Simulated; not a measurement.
Isolated molecules relaxed with PBE0-D4/def2-TZVP; ΔE leaves out vibrations. CBS: MP2 limit from def2 TZ/QZ plus the TZ coupled-cluster correction, frozen cores. This one scheme is used for every species. Functionals use def2-TZVPP. B3LYP here is the variant with VWN-RPA as its local correlation; programs differ in this. For Br outer-core shells are correlated without core-valence functions, which leaves a few kJ/mol of doubt a bond. Scalar relativity is left out up to krypton. Each species was taken in one conformer, which may not be the lowest. Close contacts that the SMILES don't draw, and that count in the energies: Br···B 2.46 Å in `CBC(Cl)Br`.

Consider the redistribution: `CBP` + `[SiH3]C(Cl)Br` → `CBC(Cl)Br` + `[SiH3]P`.

| level | ΔE (kJ/mol) |
| --- | --- |
| r2SCAN-D4 | -29.4 |
| ωB97X-V | -22.7 |
| ωB97M-V | -26.4 |
| B2PLYP | -23.5 |
| PBE0 | -29.2 |
| B3LYP | -22.9 |
| SCS-MP2/def2-TZVPP | -24.0 |
| CCSD/CBS(def2) | -22.0 |

**Question.** What does CCSD(T)/CBS give? (Estimate.)

**Answer.** The calculation gave: -24.1 kJ/mol. The listed levels differ from it by -5.3, 1.4, -2.3, 0.6, -5.1, 1.2, 0.1, 2.1 kJ/mol.

Largest T1 diagnostic among the species: 0.015.

In def2-TZVPP, CCSD(T) changes the Hartree–Fock value by −12.1 kJ/mol (the triples alone add −2.1 kJ/mol) and MP2 changes it by −12.8 kJ/mol.

CCSD(T)/CBS has its own doubt, a few kJ/mol and more with outer-core shells, so smaller differences from it don't rank the levels.

Wall times of runs on species here (7 to 10 atoms): PBE0-D4/def2-TZVPP single point (4 runs), 2.1 to 4.3 s each on 2 to 4 threads; PBE0-D4/def2-TZVP vibrational analysis (2 runs), 62 to 87 s each on 2 threads. They ran on various Arm Neoverse and Intel Xeon processors (where recorded). Some hosts were shared with other jobs. The program was a development build.
